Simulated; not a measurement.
Reactions of `N=CC(N)=O`.

Isolated molecules relaxed with PBE0-D4/def2-TZVP; ΔE leaves out vibrations. CCSD(T)/CBS is the MP2 limit (def2-TZVPP, def2-QZVPP) plus CCSD(T) − MP2 in def2-TZVPP, frozen cores. This one scheme is used for every species, atoms too. DFT in def2-TZVPP. B3LYP here is the variant with VWN-RPA as its local correlation; programs differ in this. Open shells (•) are unrestricted, without spin–orbit coupling. Spin–orbit coupling would lower the free atoms: a little for C, O. Elements past krypton have def2 core potentials. For I, Sn outer-core shells are correlated without core-valence functions, so the limit isn't a true one: a few kJ/mol of doubt a bond, and 10 to 20 or more in all where bonds break to atoms. Each species was taken in one conformer, which may not be the lowest. Close contacts that the SMILES don't draw, and that count in the energies: O···B 1.68 Å in `BC(N)=O`.

```json
{"reaction": "`N=CC(N)=O` → `C=NC(=N)O`", "HF/CBS(def2) (kJ/mol)": "71", "B3LYP-D4 (kJ/mol)": "75", "PBE0-D4 (kJ/mol)": "75", "CCSD(T)/CBS(def2) (kJ/mol)": "70"}
{"reaction": "`N=CC(N)=O` → `N=C=C(N)O`", "HF/CBS(def2) (kJ/mol)": "212", "B3LYP-D4 (kJ/mol)": "186", "PBE0-D4 (kJ/mol)": "184", "CCSD(T)/CBS(def2) (kJ/mol)": "189"}
{"reaction": "`N=CC(N)=O` + CH₃SH → `CSC=N` + `NC=O`", "HF/CBS(def2) (kJ/mol)": "17", "B3LYP-D4 (kJ/mol)": "0", "PBE0-D4 (kJ/mol)": "0", "CCSD(T)/CBS(def2) (kJ/mol)": "6"}
{"reaction": "`N=CC(N)=O` → 2 C• + 4 H• + 2 N• + O•", "HF/CBS(def2) (kJ/mol)": "2450", "B3LYP-D4 (kJ/mol)": "3772", "PBE0-D4 (kJ/mol)": "3781", "CCSD(T)/CBS(def2) (kJ/mol)": "3735"}
{"reaction": "`N=CC(N)=O` + `[SnH4]` → `N[C](=O)[SnH3]` + `C=N`", "HF/CBS(def2) (kJ/mol)": "44", "B3LYP-D4 (kJ/mol)": "30", "PBE0-D4 (kJ/mol)": "36", "CCSD(T)/CBS(def2) (kJ/mol)": "28"}
{"reaction": "`N=CC(N)=O` → `NC1(O)C=N1`", "HF/CBS(def2) (kJ/mol)": "225", "B3LYP-D4 (kJ/mol)": "219", "PBE0-D4 (kJ/mol)": "199", "CCSD(T)/CBS(def2) (kJ/mol)": "196"}
{"reaction": "`N=CC(N)=O` + H₂ → `N=CC=O` + NH₃", "HF/CBS(def2) (kJ/mol)": "19", "B3LYP-D4 (kJ/mol)": "38", "PBE0-D4 (kJ/mol)": "41", "CCSD(T)/CBS(def2) (kJ/mol)": "26"}
{"reaction": "`N=CC(N)=O` → `N=C1OC1N`", "HF/CBS(def2) (kJ/mol)": "184", "B3LYP-D4 (kJ/mol)": "148", "PBE0-D4 (kJ/mol)": "136", "CCSD(T)/CBS(def2) (kJ/mol)": "149"}
{"reaction": "`N=CC(N)=O` + BH₃ → `BC(N)=O` + `C=N`", "HF/CBS(def2) (kJ/mol)": "18", "B3LYP-D4 (kJ/mol)": "-10", "PBE0-D4 (kJ/mol)": "-21", "CCSD(T)/CBS(def2) (kJ/mol)": "-12"}
{"reaction": "`N=CC(N)=O` + HI → `N=CI` + `NC=O`", "HF/CBS(def2) (kJ/mol)": "51", "B3LYP-D4 (kJ/mol)": "37", "PBE0-D4 (kJ/mol)": "41", "CCSD(T)/CBS(def2) (kJ/mol)": "41"}
```

Largest T1 diagnostic: 0.016, for `BC(N)=O`.

Wall-clock times of runs on species here (2 to 9 atoms): PBE0-D4/def2-TZVPP single point (18 runs), 0.05 to 3.2 s each on 2 to 4 threads; B3LYP-D4/def2-TZVPP single point (18 runs), 0.1 to 4.9 s each on 2 to 4 threads; CCSD(T)/def2-QZVPP single point (7 runs), 0.15 to 21 s each on 2 to 4 threads, plus one NVIDIA H100 GPU for one of the runs; CCSD(T)/def2-TZVPP single point (18 runs), 0.1 s to 2.3 min each on 2 to 4 threads; MP2/def2-QZVPP single point (10 runs), 5.5 to 30 s each on 2 to 4 threads; PBE0-D4/def2-TZVP vibrational analysis (17 runs), 0.15 s to 2.4 min each on 2 to 4 threads. They ran on various AMD EPYC, Arm Neoverse and Intel Xeon processors (where recorded). Some hosts and some GPUs were shared with other jobs. The program was a development build.
